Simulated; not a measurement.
Gas-phase electronic energies from the program, PBE0-D4/def2-TZVP geometries. CCSD(T)/CBS adds triple-zeta CCSD(T) − MP2 to the extrapolated MP2 energy (def2 sets, frozen cores). This one scheme is used for every species. Functionals use def2-TZVPP. B3LYP here is the variant with VWN-RPA as its local correlation; programs differ in this. Each species was taken in one conformer, which may not be the lowest.

Reaction (formal hydrolysis of the Si–Si bond): `C[SiH]([SiH3])CF` + H₂O → `C[SiH](O)CF` + SiH₄

```
         level  ΔE (eV)
     r2SCAN-D4    -1.00
       ωB97M-V    -1.09
           PBE    -0.84
         B3LYP    -1.10
 HF/def2-TZVPP    -1.31
MP2/def2-TZVPP    -1.09
 HF/def2-QZVPP    -1.32
CCSD/CBS(def2)    -1.04
```

(1) What does CCSD(T)/CBS give? (An estimate is asked.)

Largest T1 diagnostic among the species: 0.012.

## Answers

(1) Computed: -1.00 eV. The listed levels differ from it by 0.00, -0.09, 0.16, -0.10, -0.31, -0.09, -0.32, -0.04 eV.

In def2-TZVPP, CCSD(T) changes the Hartree–Fock value by +0.27 eV (the triples alone add +0.04 eV) and MP2 changes it by +0.22 eV. From PBE to PBE0 (25 % exact exchange), in def2-TZVPP and without D4, ΔE moves by −0.06 eV. The D4 term adds +0.07 eV with B3LYP and +0.04 eV with PBE0; it sums over pairs of atoms, weighted by their polarisabilities, and B3LYP, whose exchange is more repulsive, gets the larger term.

CCSD(T)/CBS has its own doubt, a few kJ/mol and more with outer-core shells, so smaller differences from it don't rank the levels.

Wall times of runs on species here (3 to 14 atoms): PBE0-D4/def2-TZVPP single point (4 runs), 0.2 to 3.4 s each; wB97M-V/def2-TZVPP single point (4 runs), 0.55 to 12 s each; PBE0-D4/def2-TZVP vibrational analysis (3 runs), 0.8 s to 2.9 min each; CCSD(T)/def2-TZVPP single point (4 runs), 0.3 s to 3.3 min each. They ran on 2 to 4 threads of AMD EPYC 9R45 or Intel Xeon Platinum 8259CL (where recorded). Some hosts were shared, so the times are rough. The program was a development build.
